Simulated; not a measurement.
Reactions of `[CH3][In]([F])[Cl]`.

Gas-phase electronic energies from the program, PBE0-D4/def2-TZVP geometries. CCSD(T)/CBS is the MP2 limit (def2-TZVPP, def2-QZVPP) plus CCSD(T) − MP2 in def2-TZVPP, frozen cores. This one scheme is used for every species. Elements past krypton have def2 core potentials. For I, In, Se outer-core shells are correlated without core-valence functions, which leaves a few kJ/mol of doubt a bond. Scalar relativity is left out up to krypton. One conformer a species, not always the lowest. Close contacts that the SMILES don't draw, and that count in the energies: O···In 2.38 Å in `[CH3][In]([F])[O][Si](O)(O)O`.

Order these by ΔE at CCSD(T)/CBS, lowest first. (Best estimate.)
A. `[CH3][In]([F])[Cl]` + `C=C1N[SiH2]1` → `C=C1[SiH2]N1C` + `[F][InH][Cl]`
B. `[CH3][In]([F])[Cl]` + HI → `[CH3][In]([Cl])[I]` + H–F
C. `[CH3][In]([F])[Cl]` + silanol → `[F][In]([Cl])[O][SiH3]` + CH₄
D. `[CH3][In]([F])[Cl]` + HCl → `[F][In]([Cl])[Cl]` + CH₄
E. `[CH3][In]([F])[Cl]` + CH₃NH₂ → `C[NH][In]([CH3])[F]` + HCl
F. `[CH3][In]([F])[Cl]` + H₂Se → `[CH3][In]([Cl])[SeH]` + H–F
G. `[CH3][In]([F])[Cl]` + silanol → `[CH3][In]([F])[O][SiH3]` + HCl
H. `[CH3][In]([F])[Cl]` + orthosilicic acid → `[CH3][In]([F])[O][Si](O)(O)O` + HCl

D (-104.1 kJ/mol), B (-91.4 kJ/mol), F (-56.0 kJ/mol), C (-37.9 kJ/mol), H (+33.5 kJ/mol), A (+55.6 kJ/mol), G (+66.5 kJ/mol), E (+105.1 kJ/mol).

Largest T1 diagnostic: 0.015, for `[F][In]([Cl])[O][SiH3]`.

Wall-clock times of runs on species here (2 to 14 atoms): PBE0-D4/def2-TZVPP single point (19 runs), 0.15 to 10 s each on 2 to 4 threads, plus one NVIDIA H100 GPU for one of the runs; PBE0-D4/def2-TZVP vibrational analysis (19 runs), 1.2 s to 4.1 min each on 2 to 4 threads, plus one NVIDIA H100 GPU for 3 of the runs. They ran on AMD EPYC 7R13 or Arm Neoverse V1 (where recorded). Some hosts and some GPUs were shared, and the program was a development build.
